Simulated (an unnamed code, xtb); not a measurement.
## C3H8O2SeSi: which of two isomers lies lower

We compare X, `C[Si@]1(O)OCC[Se]1`, a singlet, with Y, `C[Si]1([SeH])OCCO1`, a singlet. Both are isolated molecules in the gas phase, relaxed with PBE0-D3(BJ)/def2-SVP; the shapes shown needn't be the lowest conformers.

X (Å):

```xyz
15

C    -2.0904    1.3178    1.4459
C    -0.4264   -1.3605   -0.8283
C    -0.1722   -2.4715    0.1785
O     0.5965    0.9605    2.1293
O    -0.1468   -0.1014   -0.2743
Se   -1.0148   -1.9754    1.8949
Si   -0.6203    0.2025    1.3033
H    -2.4157    1.3969    2.4941
H    -2.9286    0.9330    0.8480
H    -1.8303    2.3271    1.0915
H     1.4250    0.4762    2.1977
H     0.2211   -1.5000   -1.7107
H    -1.4764   -1.4083   -1.1732
H    -0.6108   -3.4241   -0.1499
H     0.9036   -2.6181    0.3525
```

Y (Å):

```xyz
15

C     0.2861    2.3240    1.8541
C    -1.2830   -0.5048   -0.5042
C    -2.1143   -0.5690    0.7839
O    -0.3231    0.5175   -0.3211
O    -1.2431   -0.2774    1.8621
Se    1.8742   -0.7167    1.8998
Si    0.0933    0.5666    1.3033
H    -0.6173    2.8965    1.5957
H     0.4528    2.3768    2.9396
H     1.1465    2.7893    1.3489
H     2.8431    0.3374    1.5587
H    -1.9046   -0.2734   -1.3831
H    -0.7768   -1.4716   -0.6877
H    -2.9324    0.1743    0.7566
H    -2.5629   -1.5643    0.9303
```

Question: Which of the two would you expect CCSD(T)/def2-SVP + ΔMP2/def2-TZVPP electronic energies to favour?

Answer: Structure X; the calculation gives E(Y) − E(X) = +15.6 kcal/mol.

The same difference at several levels:

| level | geometry | E(Y) − E(X) (kcal/mol) | departure from the last row (kcal/mol) | job, with rough time for the two |
| --- | --- | --- | --- | --- |
| GFN2-xTB | GFN2-xTB | +3.6 | −12.0 | optimisation |
| HF/STO-3G | GFN2-xTB | −0.4 | −16.0 | single point, 0.62 s |
| r2SCAN-D4/def2-SVP | GFN2-xTB | +14.0 | −1.6 | single point, 5.1 s |
| PBE0-D3(BJ)/def2-SVP | PBE0-D3(BJ)/def2-SVP | +12.7 | −2.8 | optimisation, 72 s |
| HF/def2-SVP | PBE0-D3(BJ)/def2-SVP | +9.8 | −5.7 | part of the CCSD(T) run |
| MP2/def2-SVP | PBE0-D3(BJ)/def2-SVP | +14.4 | −1.2 | part of the CCSD(T) run |
| CCSD(T)/def2-SVP | PBE0-D3(BJ)/def2-SVP | +11.9 | −3.6 | single point |
| CCSD(T)/def2-SVP + ΔMP2/def2-TZVPP | PBE0-D3(BJ)/def2-SVP | +15.6 |  | single point, 2.6 min |

As drawn, Y has 1 C–O, 1 Se–H in place of 1 C–Se, 1 O–H.

HF/STO-3G finds them nearly level. The largest departure from CCSD(T)/def2-SVP + ΔMP2/def2-TZVPP is that of HF/STO-3G, 16.0 kcal/mol. The last row adds to CCSD(T) the change of the MP2 difference between the two basis sets, here +3.6 kcal/mol, a large step that makes the value less sure.

With thermal terms from frequencies at re-optimised GFN2-xTB minima (ideal gas, soft modes damped towards free rotors, one conformer each, 298.15 K, 1 atm): on the last row, ΔE + ΔZPE = +14.2, ΔH = +14.3, ΔG = +13.6 kcal/mol.

The correlated steps freeze 19 core orbitals; the filled d shell of Se is correlated, in a basis made for valence electrons. Mirror images aren't counted in ΔG. Run with the unnamed code, xtb 6.7.1; the last row on 4 threads of Arm Neoverse V1 on a shared host.
